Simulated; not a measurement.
All-electron atom: Fl in [Rn] 5f14 6d10 7s2 7p1 6f1 (a chosen configuration; the ground configuration is not known).

Calculated with a radial shooting solver on a logarithmic mesh with Libxc functionals: scalar-relativistic Kohn-Sham, Wu-Cohen GGA, spin-polarised, spherical densities, point nucleus; open shells are filled with parallel spins first (spin-orbit coupling, left out, can overturn this in heavy ions).

Energy parts (hartree):
part                        energy
total                  -49432.5289
kinetic                 68215.5993
electron-nucleus      -134335.8814
Hartree                 17393.9663
exchange-correlation     -706.2132

Orbitals (lengths in bohr, moments of r in powers of bohr; r(90%) holds 90 % of the orbital's charge):
orbital  occ.  eigenvalue (hartree)       <r>  r(90%)
1s up       1             -7493.354  0.009355  0.0180
1s down     1             -7493.354  0.009355  0.0180
2s up       1             -1540.818   0.03943  0.0626
2s down     1             -1540.818   0.03943  0.0626
2p up       3             -1129.229   0.04060  0.0669
2p down     3             -1129.229   0.04060  0.0669
3s up       1             -414.6052    0.1035   0.153
3s down     1             -414.6051    0.1035   0.153
3p up       3             -305.4104    0.1145   0.172
3p down     3             -305.4103    0.1145   0.172
3d up       5             -244.1258    0.1060   0.164
3d down     5             -244.1257    0.1060   0.164
4s up       1             -119.6980    0.2209   0.316
4s down     1             -119.6979    0.2209   0.316
4p up       3             -84.53066    0.2511   0.362
4p down     3             -84.53047    0.2511   0.362
4d up       5             -61.23914    0.2596   0.382
4d down     5             -61.23896    0.2596   0.382
4f up       7             -39.94355    0.2459   0.373
4f down     7             -39.94338    0.2459   0.373
5s up       1             -31.84240    0.4346   0.611
5s down     1             -31.84208    0.4346   0.611
5p up       3             -20.11997    0.5084   0.719
5p down     3             -20.11967    0.5084   0.719
5d up       5             -11.57925    0.5721   0.822
5d down     5             -11.57886    0.5721   0.822
5f up       7              -3.80844    0.6728    1.01
5f down     7              -3.80790    0.6728    1.01
6s up       1              -6.26194    0.8771    1.23
6s down     1              -6.26109    0.8771    1.23
6p up       3              -3.04494     1.106    1.57
6p down     3              -3.04416     1.105    1.57
6d up       5              -0.82892     1.544    2.30
6d down     5              -0.82336     1.534    2.28
6f up       1              -0.01708     16.56    22.7
7s up       1              -0.78163     2.123    3.06
7s down     1              -0.76422     2.102    3.02
7p up       1              -0.28436     3.188    4.70
7p down     0              -0.25282     3.177    4.69
7d up       0              -0.04935     8.085    13.1

The highest occupied level is 6f up at -0.465 eV. The configuration is held as typed, so some empty levels lie below it. Summed over all electrons, <r^2> = 372.3 bohr^2, which gives a Langevin (diamagnetic) susceptibility term of -295 x 10^-6 cm^3/mol. Spin moment in Bohr magnetons: 2.

Time and hardware: the calculation behind this took 0.57 s on one thread of Arm Neoverse V2. The host was shared with other jobs, which can slow a run.
